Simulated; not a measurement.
The numbers below are computed, except where a source is named.
Kinetic energies: the exact non-interacting value of the Kohn-Sham orbitals and orbital-free approximations, as 100 (|E| - |E exact|)/|E exact|, negative where the magnitude is too small. Species: Ar [Ar]; No2+ [Rn] 5f14; Yb [Xe] 4f14 6s2. Level of theory: non-relativistic Kohn-Sham, exchange-only PBE, spin-polarised, spherical densities, point nucleus (a radial shooting solver on a logarithmic mesh with Libxc functionals). Every spin shell is full or empty, so the densities are truly spherical. Functionals are evaluated on that one density, not self-consistently.

exact (hartree): Ar 526.643; No2+ 32787.4; Yb 13391.2
Thomas-Fermi: Ar -7.06; No2+ -4.26; Yb -4.89
von Weizsacker: Ar -41.56; No2+ -67.39; Yb -62.92
Perdew 92: Ar -0.55; No2+ -0.63; Yb -0.76
Thakkar: Ar -0.10; No2+ -0.84; Yb -0.81
Pearson: Ar -1.42; No2+ -0.76; Yb -0.94
LKT: Ar +29.11; No2+ +14.53; Yb +16.69
PG1: Ar +23.46; No2+ +11.30; Yb +13.02
DePristo-Kress: Ar +0.08; No2+ -0.19; Yb -0.26
Ernzerhof: Ar 0.00; No2+ -0.45; Yb -0.55

Time and hardware: 3 timed runs behind this took 0.2 to 0.49 s of wall time each, on one thread (processor not recorded).
